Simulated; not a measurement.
All-electron atom: Sc in [Ar] 3d1 4s2 (the NIST ground configuration). Calculated with a radial shooting solver on a logarithmic mesh with Libxc functionals: non-relativistic Kohn-Sham, exchange-only PBE, spin-polarised, spherical densities, point nucleus; open shells are filled with parallel spins first.

Local quantities along the radius. ELF = 1/(1 + alpha^2) is the electron localisation function; alpha = (tau - tau_W)/tau_unif compares the Pauli kinetic energy density with that of the uniform gas (summed over spins); -r V(r) is the screened charge that the Kohn-Sham potential of spin up presents (atomic units); r v_xc is r times the local exchange-correlation potential of spin up (hartree bohr); 4 pi r^2 rho is in e/bohr.

r (bohr)    ELF    alpha  -r V(r)    r v_xc  4 pi r^2 rho
0.003188  1.000  0.01321    20.82  -0.09165        0.6915
0.004218  1.000  0.01401    20.75   -0.1085         1.159
0.005626  1.000  0.01517    20.65   -0.1308         1.944
0.007503  1.000  0.01688    20.52   -0.1592         3.195
0.009928  1.000  0.01937    20.35   -0.1935         5.053
0.01324   0.999  0.02342    20.12   -0.2364         7.823
0.01766   0.999  0.03018    19.82   -0.2871         11.57
0.02337   0.998  0.04191    19.44   -0.3425         15.97
0.03117   0.996  0.06564    18.94   -0.4020         20.57
0.04157   0.986   0.1186    18.32   -0.4573         23.93
0.05544   0.940   0.2534    17.54   -0.4990         24.58
0.07336   0.733   0.6041    16.63   -0.5202         22.30
0.09784   0.354    1.351    15.52   -0.5269         19.04
0.1305    0.275    1.624    14.23   -0.5517         18.65
0.1727    0.531   0.9399    12.89   -0.6801         22.42
0.2303    0.796   0.5063    11.38   -0.8091         26.15
0.3072    0.846   0.4270    9.805   -0.8459         23.17
0.4064    0.612   0.7965    8.276   -0.7668         14.32
0.5421    0.127    2.627    6.725   -0.6488         7.555
0.723     0.381    1.275    5.350   -0.7633         7.641
0.9566    0.828   0.4563    4.111   -0.9335         8.930
1.276     0.811   0.4826    2.932   -0.9011         6.567
1.702     0.442    1.124    2.034   -0.7504         2.988
2.252     0.118    2.735    1.442   -0.6384         1.256
3.003     0.335    1.409    1.051   -0.6160        0.8220
4.005     0.842   0.4337   0.7526   -0.5720        0.5589
5.3       0.918   0.2982   0.5270   -0.4733        0.2533
7.068     0.851   0.4190   0.4314   -0.4220       0.06595
9.427     0.438    1.132   0.2948   -0.2939      0.008536
12.47     0.024    6.315   0.1258   -0.1258     0.0004716

On this mesh the ELF has minima near r = 0.11, 0.54, 2.3 bohr, which separate the shells, and maxima near 0.31 (0.85), 1.1 (0.85), 5.3 (0.92).

Timing: the calculation behind this took 0.19 s of wall time on one thread (processor not recorded).
